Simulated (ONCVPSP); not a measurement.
Pseudopotential generation for U: ONCV, PBEsol, scalar-relativistic.

uranium (U), optimised norm-conserving Vanderbilt (ONCV), made with ONCVPSP 4.0.1 (PBEsol, scalar-relativistic). Core [Xe] 4f14 5d10 6s2, reference 5f4 6p6 7s2. Waves: 7s: rc 3.70 bohr, ncon 5, nbas 9, qcut 1.9 1/bohr, 1 projector; 6p: rc 3.15 bohr, ncon 4, nbas 8, qcut 3.5 1/bohr, 2 projectors, debl 2.7 Ha; d scattering state at 0.17 Ha: rc 3.20 bohr, ncon 5, nbas 8, qcut 3.5 1/bohr, 1 projector; 5f: rc 1.65 bohr, ncon 3, nbas 7, qcut 10.1 1/bohr, 2 projectors, debl 1.1 Ha. Local part: polynomial inside 1.65 bohr (lpopt 5, dvloc0 0 Ha). Core correction: Teter function fitted to the true core (icmod 2), fcfact 0.35.

All-electron outer shells of the reference configuration (PBEsol, scalar-relativistic, ld1.x):

| shell | level (eV) | outermost node (bohr) | outermost maximum (bohr) |
| --- | --- | --- | --- |
| 6p | -21.34 | 0.89 | 1.63 |
| 7s | -3.85 | 1.77 | 3.59 |
| 6d | -1.62 | 1.08 | 2.53 |
| 7p | -1.01 | 2.27 | 5.16 |
| 5f | -0.83 | 0.44 | 1.08 |

Task: Does the generator finish with these settings?

Result: No. ONCVPSP 4.0.1 stopped with "ERROR pspot: first pseudo wave function has node, program will stop": the optimised pseudo-wave of the first projector has a node, so the radial equation cannot be inverted for a potential. It happened in the s channel.

Run time: the ONCVPSP run behind this lasted 0.53 s of wall time on one thread (processor not recorded).
